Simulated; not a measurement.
Values are calculated unless marked as measured or tabulated.
All-electron atom: Pu in [Rn] 5f6 6d2 (not the ground configuration).

Level of theory: Dirac Kohn-Sham, PBE, spin-unpolarised, spherical densities, point nucleus; open shells fill j = l - 1/2 first (a radial shooting solver on a logarithmic mesh with Libxc functionals).

Energy parts (hartree):
part                       energy
total                 -29691.9676
kinetic                36900.4088
electron-nucleus      -77142.6212
Hartree                11048.8321
exchange-correlation    -498.5874

Orbitals (lengths in bohr, moments of r in powers of bohr; r(max) is where P^2 peaks):
orbital  occ.  eigenvalue (hartree)      <r>       <r^4>    r(max)
1s1/2       2             -4487.139  0.01320   1.739e-07  0.007793
2s1/2       2             -844.7335  0.05462  0.00002336   0.04692
2p1/2       2             -814.8112  0.04412  0.00001330   0.03330
2p3/2       4             -658.0719  0.05464  0.00002606   0.04251
3s1/2       2             -214.5992   0.1424   0.0008303    0.1326
3p1/2       2             -201.0553   0.1336   0.0007024    0.1226
3p3/2       4             -164.7317   0.1525    0.001146    0.1409
3d3/2       4             -143.5840   0.1313   0.0007213    0.1082
3d5/2       6             -136.3102   0.1369   0.0008287    0.1130
4s1/2       2             -55.27040   0.3089     0.01667    0.2949
4p1/2       2             -49.13979   0.3069     0.01691    0.2907
4p3/2       4             -39.56681   0.3440     0.02630    0.3258
4d3/2       4             -29.89610   0.3398     0.02726    0.3132
4d5/2       6             -28.14923   0.3508     0.03076    0.3232
4f5/2       6             -15.42717   0.3380     0.03160    0.2735
4f7/2       8             -14.96348   0.3433     0.03349    0.2779
5s1/2       2             -12.27784   0.6398      0.2936    0.6094
5p1/2       2              -9.86363   0.6642      0.3501    0.6259
5p3/2       4              -7.54150   0.7437      0.5508    0.6981
5d3/2       4              -4.02461   0.8284      0.9194    0.7504
5d5/2       6              -3.67979   0.8566       1.054    0.7739
5f5/2       6              -0.04056    1.467       34.06    0.9848
5f7/2       0              -0.00481    1.615       142.1     1.006
6s1/2       2              -1.74027    1.423       7.443     1.296
6p1/2       2              -1.05052    1.602       12.70     1.417
6p3/2       4              -0.69362    1.872       24.45     1.626
6d3/2       2              -0.03877    3.989        1077     2.478
6d5/2       0              -0.02731    4.589        1988     2.706

The highest occupied level is 6d3/2 at -1.055 eV. The density falls to 0.001 e/bohr^3 at r = 4.90 bohr.

Cost: the calculation behind this took 0.41 s on one thread (processor not recorded).
